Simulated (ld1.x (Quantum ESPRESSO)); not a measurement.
## Pb: PAW pseudisation with PBE, scalar-relativistic reference atom.

Pb, PAW, made with ld1.x (Quantum ESPRESSO) 7.5 (PBE, scalar-relativistic). Core [Xe] 4f14 5d10, reference 6s2 6p0 (charge +2). Waves: 6s (bound): rcut 1.65, rcutus 2.00 bohr; 6s channel at -1.25 Ry: rcut 1.65, rcutus 2.00 bohr; 6p (bound, empty): rcut 2.30, rcutus 2.75 bohr; 6p channel at -0.85 Ry: rcut 2.30, rcutus 2.75 bohr. Local part: all-electron potential smoothed inside 1.65 bohr (lloc = -1). Core correction: a·sin(br)/r model core, default radius (ld1.x builds one for every PAW set, though the input has nlcc=.false.). Augmentation charge: PSQ, radius 1.25 bohr.

Problem. Does the generator finish with these settings?

Solution. No. ld1.x (Quantum ESPRESSO) 7.5 stopped with "new_paw_hamiltonian: negative rho": the spherical valence density built from the smooth waves and the augmentation charge turned negative at some radius.

Run time: the calculation behind this lasted 0.82 s of wall time on one thread (processor not recorded).
